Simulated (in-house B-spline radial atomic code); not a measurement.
Whole-atom quantities along the 38-electron series, configuration [Kr] 4d2. Computed with a radial B-spline atomic code at the basis-set limit: non-relativistic Hartree-Fock, average of the configuration, point nuclei.

This level leaves out relativity, spin-orbit splitting included, which matters for heavy ions.

```
  ion    Z  E/Z² (Eh)  Σ<r²> (bohr²)  n(0)/Z³ (bohr⁻³)  Lamb diamagnetic shielding (ppm)  repulsion over attraction
Pu56+   94    -2.7826         1.5715           0.72311                           10097.1                   0.080358
Am57+   95          ?              ?                 ?                                 ?                          ?
Cm58+   96    -2.7927         1.4903           0.72361                           10332.4                   0.078828
Bk59+   97          ?              ?                 ?                                 ?                          ?
Cf60+   98    -2.8025         1.4153           0.72409                           10567.7                   0.077353
Es61+   99    -2.8073         1.3799           0.72433                           10685.3                   0.076636
Fm62+  100    -2.8119         1.3459           0.72456                           10802.9                   0.075932
```

(1) Fill in the row of Am57+.

(2) Fill in the row of Bk59+.

(3) With what power of Z does the column «Σ<r²> (bohr²)» change over this range?

Results:

(1) E/Z² (Eh): -2.7877; Σ<r²> (bohr²): 1.5301; n(0)/Z³ (bohr⁻³): 0.72336; Lamb diamagnetic shielding (ppm): 10214.8; repulsion over attraction: 0.079586.

(2) E/Z² (Eh): -2.7977; Σ<r²> (bohr²): 1.4521; n(0)/Z³ (bohr⁻³): 0.72385; Lamb diamagnetic shielding (ppm): 10450; repulsion over attraction: 0.078084.

(3) A fit of the logarithm of its size against log Z from Z = 94 to 100 has slope -2.50. Unscreened non-relativistic hydrogenic orbitals would give -2.

Cost: 7 timed runs behind this took 0.04 to 0.15 s of wall time each (median 0.05 s), on one thread (processor not recorded).
